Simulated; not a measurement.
The same redistribution along the group N, As, Sb.

Isolated molecules relaxed with PBE0-D4/def2-TZVP; ΔE leaves out vibrations. CCSD(T)/CBS adds triple-zeta CCSD(T) − MP2 to the extrapolated MP2 energy (def2 sets, frozen cores). This one scheme is used for every species. DFT in def2-TZVPP. Elements past krypton have def2 core potentials. For As, Sb outer-core shells are correlated without core-valence functions, which leaves a few kJ/mol of doubt a bond. Scalar relativity is left out up to krypton. Each species was taken in one conformer, which may not be the lowest.

| reaction | PBE0-D4 (eV) |
| --- | --- |
| `N[SiH3]` + `[SiH3][CH2][AlH][S][SiH3]` → `[SiH3][AlH][S][SiH3]` + `NC[SiH3]` | 1.35 |
| `[SiH3][AsH2]` + `[SiH3][CH2][AlH][S][SiH3]` → `[SiH3][AlH][S][SiH3]` + `[SiH3]C[AsH2]` | 0.64 |
| `[SiH3][SbH2]` + `[SiH3][CH2][AlH][S][SiH3]` → `[SiH3][AlH][S][SiH3]` + `[SiH3][CH2][SbH2]` | 0.61 |

Problem. Give the CCSD(T)/CBS values in the same order. (An estimate is asked.)

Solution. Computed: 1.52, 0.67, 0.60 eV.

Largest T1 diagnostic: 0.014, for `[SiH3][SbH2]`.

Wall times of runs on species here (7 to 14 atoms): PBE0-D4/def2-TZVPP single point (8 runs), 0.6 to 7.5 s each; PBE0-D4/def2-TZVP vibrational analysis (8 runs), 15 s to 5.4 min each. They ran on 2 to 4 threads of Arm Neoverse V1 or Arm Neoverse V2 (where recorded). Some hosts were shared, and the program was a development build.
